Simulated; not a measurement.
The input (input.yaml):

```yaml
crystal:
  periodic: [false, false, false]
  atoms:
    - { symbol: C, position_ang: [-1.405765, -1.741656, -0.301268] }
    - { symbol: B, position_ang: [-0.132949, -1.430557, 0.572913] }
    - { symbol: C, position_ang: [0.03571, -0.135183, 1.351516] }
    - { symbol: F, position_ang: [-1.100408, 0.671904, 1.596534] }
    - { symbol: Al, position_ang: [1.30834, 0.754771, 0.131988] }
    - { symbol: C, position_ang: [0.66469, 2.12668, -1.015138] }
    - { symbol: H, position_ang: [-2.153216, -0.941543, -0.277185] }
    - { symbol: H, position_ang: [-1.883422, -2.657243, 0.074557] }
    - { symbol: H, position_ang: [-1.145912, -1.945117, -1.348488] }
    - { symbol: H, position_ang: [0.778404, -2.16814, 0.539635] }
    - { symbol: H, position_ang: [0.649613, -0.23479, 2.273327] }
    - { symbol: H, position_ang: [2.75018, 0.383185, 0.225915] }
    - { symbol: H, position_ang: [1.141308, 3.087685, -0.794137] }
    - { symbol: H, position_ang: [-0.415935, 2.27458, -0.936299] }
    - { symbol: H, position_ang: [0.887561, 1.904723, -2.064369] }
basis:
  gaussian: { orbitals: STO-3G }
hamiltonian:
  xc: cam_b3lyp
md:
  timestep: 0.25
  n_steps: 500
  ensemble: nve
  temperature: 700.0
  initial_velocities: maxwell_boltzmann
  seed: 801316
scf:
  lower_state_search: "off"
```

Launched with:

```bash
$ dft run input.yaml --threads 1 --pin off --max-ram 2048MiB --backend cpu --events-out ev --progress --plain --runs-dir out
```

Hardware: 1 thread of Arm Neoverse V1, with other jobs on the host.

**Question.** Roughly how long does this run take, and how much memory?

**Answer.** 24 min, with a peak of 0.1 GiB, for 501 ionic steps.
